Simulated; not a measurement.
Reactions of H8OSi4 (`[SiH3][SiH]1O[SiH2][SiH2]1`).

Gas-phase electronic energies from the program, PBE0-D4/def2-TZVP geometries. CCSD(T)/CBS is the MP2 limit (def2-TZVPP, def2-QZVPP) plus CCSD(T) − MP2 in def2-TZVPP, frozen cores. Elements past krypton have def2 core potentials. For Ga, Te outer-core shells are correlated without core-valence functions, which leaves a few kJ/mol of doubt a bond. Scalar relativity is left out up to krypton. Each species was taken in one conformer, which may not be the lowest.

(1) Order these by ΔE at CCSD(T)/CBS, lowest first. (Estimate.)
A. `[SiH3][SiH]1O[SiH2][SiH2]1` + `C[O][Zn][OH]` → `C[O][Zn][O][SiH3]` + `O1[SiH2][SiH2][SiH2]1`
B. `[SiH3][SiH]1O[SiH2][SiH2]1` + `[OH][Ga]([OH])[OH]` → `[OH][Ga]([OH])[O][SiH3]` + `O1[SiH2][SiH2][SiH2]1`
C. `[SiH3][SiH]1O[SiH2][SiH2]1` + `COC=O` → `O=COC[SiH3]` + `O1[SiH2][SiH2][SiH2]1`
D. `[SiH3][SiH]1O[SiH2][SiH2]1` + `[CH3][AlH][TeH]` → `[CH3][AlH][Te][SiH3]` + `O1[SiH2][SiH2][SiH2]1`

Largest T1 diagnostic: 0.017, for `C[O][Zn][OH]`.

Results:

(1) A (-1.08 eV), B (-0.99 eV), D (-0.64 eV), C (+0.24 eV).

Wall times of runs on species here: PBE0-D4/def2-TZVP vibrational analysis (6 runs), 61 s to 3.9 min each. They ran on 2 to 4 threads of various AMD EPYC and Arm Neoverse processors (where recorded), plus one NVIDIA H100 GPU for one of the runs. Some shared hosts and GPUs; development build.
